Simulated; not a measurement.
Values are calculated unless marked as measured or tabulated.
Cf2+, configuration [Rn] 5f10. Level of theory: Dirac Kohn-Sham, PBE, spin-unpolarised, spherical densities, finite nucleus; open shells are shared between the two j in proportion to 2j + 1; Fermi nuclear charge, rms radius 5.84 fm (a radial shooting solver on a logarithmic mesh with Libxc functionals).

Radial electron density D(r) = 4 pi r^2 rho(r):

```
   r/bohr * D(r) (the largest magnitude, 190, reaches the edge; | marks zero)
 0.001804 |                 *
 0.002484 |                        *
 0.003394 |                                *
 0.004674 |                                       *
 0.006385 |                                            *
 0.008723 |                                            *
  0.01201 |                                         *
  0.01641 |                                       *
  0.02242 |                                          *
  0.03088 |                                                    *
  0.04218 |                                                      *
  0.05763 |                                              *
  0.07936 |                                               *
   0.1084 |                                                      *
   0.1493 |                                          *
    0.204 |                                   *
   0.2787 |                                       *
   0.3837 |                       *
   0.5243 |             *
   0.7162 |           *
   0.9863 |      *
    1.347 |   *
    1.841 | *
    2.535 *
    3.463 *
    4.769 *
    6.516 *
```

D(r) has 4 maxima, at r = 0.00780, 0.0383, 0.108, 0.263 bohr, and minima at 0.0165, 0.0676, 0.190 bohr, inside which lie 2.12, 10.84, 30.31 electrons.

Time and hardware: the run behind this needed 0.19 s of wall time on one thread (processor not recorded).
